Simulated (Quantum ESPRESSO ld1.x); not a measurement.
Species: Cf. Configuration: [Rn] 5f8.5 7s2 7p1.5 (fractional occupations, a model configuration).

Calculated with ld1.x of Quantum ESPRESSO 7.5: scalar-relativistic Kohn-Sham, LDA (Slater exchange, Perdew-Wang correlation), spin-polarised, spherical densities, point nucleus; open shells are filled with parallel spins first.

Energy parts (eV):
total: -896056.8
kinetic: 1088047.9
electron-nucleus: -2299481.1
Hartree: 329363.6
exchange-correlation: -13987.2

Orbitals (lengths in bohr, moments of r in powers of bohr; r(90%) holds 90 % of the orbital's charge):
| orbital | occ. | eigenvalue (eV) | <1/r> | r(90%) | <r^2> | <r> |
|---|---|---|---|---|---|---|
| 1s up | 1 | -135748.517 | 138.9 | 0.0231 | 0.0002172 | 0.01237 |
| 1s down | 1 | -135748.512 | 138.9 | 0.0231 | 0.0002172 | 0.01237 |
| 2s up | 1 | -26025.270 | 32.73 | 0.0814 | 0.003219 | 0.05192 |
| 2s down | 1 | -26025.220 | 32.73 | 0.0814 | 0.003219 | 0.05192 |
| 2p up | 3 | -21073.428 | 26.20 | 0.0809 | 0.002993 | 0.04937 |
| 2p down | 3 | -21073.379 | 26.20 | 0.0809 | 0.002993 | 0.04937 |
| 3s up | 1 | -6710.079 | 11.97 | 0.197 | 0.02066 | 0.1342 |
| 3s down | 1 | -6709.341 | 11.97 | 0.197 | 0.02066 | 0.1342 |
| 3p up | 3 | -5357.467 | 10.16 | 0.210 | 0.02280 | 0.1401 |
| 3p down | 3 | -5356.694 | 10.16 | 0.210 | 0.02280 | 0.1401 |
| 3d up | 5 | -4304.778 | 9.353 | 0.198 | 0.01909 | 0.1279 |
| 3d down | 5 | -4304.148 | 9.354 | 0.198 | 0.01909 | 0.1279 |
| 4s up | 1 | -1778.976 | 5.242 | 0.413 | 0.09408 | 0.2888 |
| 4s down | 1 | -1778.427 | 5.242 | 0.413 | 0.09408 | 0.2888 |
| 4p up | 3 | -1338.794 | 4.518 | 0.453 | 0.1121 | 0.3142 |
| 4p down | 3 | -1338.284 | 4.518 | 0.453 | 0.1120 | 0.3142 |
| 4d up | 5 | -938.420 | 4.078 | 0.479 | 0.1213 | 0.3249 |
| 4d down | 5 | -937.857 | 4.079 | 0.479 | 0.1213 | 0.3248 |
| 4f up | 7 | -528.170 | 3.741 | 0.485 | 0.1160 | 0.3157 |
| 4f down | 7 | -527.391 | 3.742 | 0.485 | 0.1158 | 0.3156 |
| 5s up | 1 | -415.964 | 2.416 | 0.829 | 0.3871 | 0.5885 |
| 5s down | 1 | -413.633 | 2.422 | 0.828 | 0.3859 | 0.5875 |
| 5p up | 3 | -275.546 | 2.057 | 0.947 | 0.4989 | 0.6667 |
| 5p down | 3 | -272.672 | 2.063 | 0.945 | 0.4971 | 0.6655 |
| 5d up | 5 | -139.730 | 1.726 | 1.12 | 0.6749 | 0.7712 |
| 5d down | 5 | -136.455 | 1.731 | 1.12 | 0.6733 | 0.7700 |
| 5f up | 7 | -15.961 | 1.195 | 1.75 | 1.480 | 1.107 |
| 5f down | 1.5 | -12.817 | 1.180 | 1.80 | 1.557 | 1.130 |
| 6s up | 1 | -67.570 | 1.042 | 1.81 | 1.817 | 1.276 |
| 6s down | 1 | -64.708 | 1.033 | 1.83 | 1.846 | 1.286 |
| 6p up | 3 | -33.492 | 0.8166 | 2.29 | 2.835 | 1.588 |
| 6p down | 3 | -31.421 | 0.8030 | 2.33 | 2.919 | 1.610 |
| 7s up | 1 | -7.511 | 0.3739 | 4.88 | 12.71 | 3.360 |
| 7s down | 1 | -6.723 | 0.3708 | 4.94 | 12.99 | 3.394 |
| 7p up | 1.5 | -2.698 | 0.2554 | 7.15 | 26.68 | 4.849 |
| 7p down | 0 | -2.034 | 0.2452 | 7.63 | 29.72 | 5.092 |

The highest occupied level is 7p up at -2.698 eV. Spin moment in Bohr magnetons: 7. The density falls to 0.001 e/bohr^3 at r = 5.55 bohr.

The calculation behind this took 1.2 s of wall time on one thread (processor not recorded).
